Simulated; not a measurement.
Consider the ligand exchange at the Si–C bond: `F[SiH2]C[SiH3]` + `BNC` → `BN(C)[SiH2]F` + `C[SiH3]`.

Computed with an electronic-structure code on PBE0-D4/def2-TZVP structures; ΔE is electronic, products minus reactants. CCSD(T)/CBS adds triple-zeta CCSD(T) − MP2 to the extrapolated MP2 energy (def2 sets, frozen cores). This one scheme is used for every species. Functionals use def2-TZVPP. B3LYP here is the variant with VWN-RPA as its local correlation; programs differ in this. Each species was taken in one conformer, which may not be the lowest.

```tsv
level	ΔE (kJ/mol)
B3LYP-D4	-43.4
B2PLYP	-44.6
B3LYP	-41.6
MP2/def2-TZVPP	-47.3
SCS-MP2/def2-TZVPP	-47.8
CCSD(T)/def2-TZVPP	-45.3
HF/def2-QZVPP	-49.5
SCS-MP2/def2-QZVPP	-47.6
```

Problem. What does CCSD(T)/CBS give? (An estimate is asked.)

Solution. The program gave: -44.6 kJ/mol. The listed levels differ from it by 1.2, 0.0, 3.0, -2.7, -3.2, -0.7, -4.9, -3.0 kJ/mol.

Largest T1 diagnostic among the species: 0.012.

CCSD(T)/CBS has its own doubt, a few kJ/mol and more with outer-core shells, so smaller differences from it don't rank the levels.

Wall-clock times of runs on species here (8 to 12 atoms): PBE0-D4/def2-TZVPP single point (4 runs), 0.7 to 2.9 s each; CCSD(T)/def2-TZVPP single point (4 runs), 3.9 s to 2.9 min each. They ran on 4 threads of Arm Neoverse V1 or Arm Neoverse V2. The hosts were shared, so the times are rough. The program was a development build.
